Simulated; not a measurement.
The molybdenum ion Mo3+, 39 electrons, occupied as [Ar] 3d10 4s2 4p5.75 4d3.25 (fractional occupations, a model configuration).

All-electron calculation, Dirac Kohn-Sham, BP86, spin-unpolarised, spherical densities, finite nucleus; open shells fill j = l - 1/2 first; Fermi nuclear charge, rms radius 4.4091 fm. Program: a radial shooting solver on a logarithmic mesh with Libxc functionals.

Energy parts (eV):
| part | energy |
|---|---|
| total | -110148.786 |
| kinetic | 114217.425 |
| electron-nucleus | -264831.453 |
| Hartree | 43828.472 |
| exchange-correlation | -3363.230 |

Orbitals (lengths in bohr, moments of r in powers of bohr; r(max) is where P^2 peaks):
1s1/2: occ. 2; eigenvalue (eV) -19850.53; <r> 0.03516; r(max) 0.02287; small-component weight 2.35e-02
2s1/2: occ. 2; eigenvalue (eV) -2831.910; <r> 0.1534; r(max) 0.1297; small-component weight 4.81e-03
2p1/2: occ. 2; eigenvalue (eV) -2607.970; <r> 0.1307; r(max) 0.1009; small-component weight 4.82e-03
2p3/2: occ. 4; eigenvalue (eV) -2501.356; <r> 0.1353; r(max) 0.1047; small-component weight 4.66e-03
3s1/2: occ. 2; eigenvalue (eV) -509.7538; <r> 0.4286; r(max) 0.3837; small-component weight 1.28e-03
3p1/2: occ. 2; eigenvalue (eV) -424.5459; <r> 0.4232; r(max) 0.3709; small-component weight 1.23e-03
3p3/2: occ. 4; eigenvalue (eV) -406.9865; <r> 0.4338; r(max) 0.3803; small-component weight 1.19e-03
3d3/2: occ. 4; eigenvalue (eV) -256.3647; <r> 0.4131; r(max) 0.3209; small-component weight 1.07e-03
3d5/2: occ. 6; eigenvalue (eV) -253.0394; <r> 0.4165; r(max) 0.3236; small-component weight 1.06e-03
4s1/2: occ. 2; eigenvalue (eV) -96.7073; <r> 1.095; r(max) 0.9853; small-component weight 2.95e-04
4p1/2: occ. 2; eigenvalue (eV) -72.1712; <r> 1.191; r(max) 1.047; small-component weight 2.51e-04
4p3/2: occ. 3.75; eigenvalue (eV) -69.5717; <r> 1.219; r(max) 1.072; small-component weight 2.42e-04
4d3/2: occ. 3.25; eigenvalue (eV) -33.3776; <r> 1.593; r(max) 1.301; small-component weight 1.45e-04
4d5/2: occ. 0; eigenvalue (eV) -33.0870; <r> 1.604; r(max) 1.311; small-component weight 1.43e-04

The highest occupied level is 4d3/2 at -33.378 eV. Summed over all electrons, <r^2> = 25.96 bohr^2, which gives a Langevin (diamagnetic) susceptibility term of -20.6 x 10^-6 cm^3/mol. The electron density at the nucleus is 9.091e+04 e/bohr^3.

Timing: the calculation behind this needed 0.08 s (wall time) on one thread (processor not recorded).
